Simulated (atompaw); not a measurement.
**PBE PAW (atompaw) dataset for N (Z = 7), scalar-relativistic all-electron reference.**

```json
{"Element": "N (Z = 7)", "Generator": "atompaw 4.2.0.5", "Type": "PAW", "Functional": "PBE", "Relativity": "scalar-relativistic", "Frozen core": "[He]", "Valence charge": "5", "Reference configuration": "2s2 2p1 (charge +2)", "Partial waves": "2s (bound); 2s channel at -1.5 Ry; 2p (bound); 2p channel at -2.05 Ry; 3d channel at 0.45 Ry; 3d channel at 3.05 Ry", "Local potential": "bessel scheme, radius 1.30 bohr", "Core correction": "smooth core density matched at 0.85 bohr", "Augmentation charge": "sinc compensation charge, radius 1.30 bohr; PAW radius 1.30 bohr; waves and projectors: bloechl"}
```

All-electron outer shells of the reference configuration (PBE, scalar-relativistic, ld1.x):

```
shell  level (eV)  outermost node (bohr)  outermost maximum (bohr)
   2s      -49.16                   0.32                      0.96
   2p      -37.51                      –                      0.86
```

Q: Does this generation succeed?

A: No. atompaw 4.2.0.5 stopped with "atompaw: terminating projector 1000": the iteration for the Blöchl projector did not settle.

Time and hardware: the atompaw run behind this lasted 0.19 s of wall time on one thread (processor not recorded).
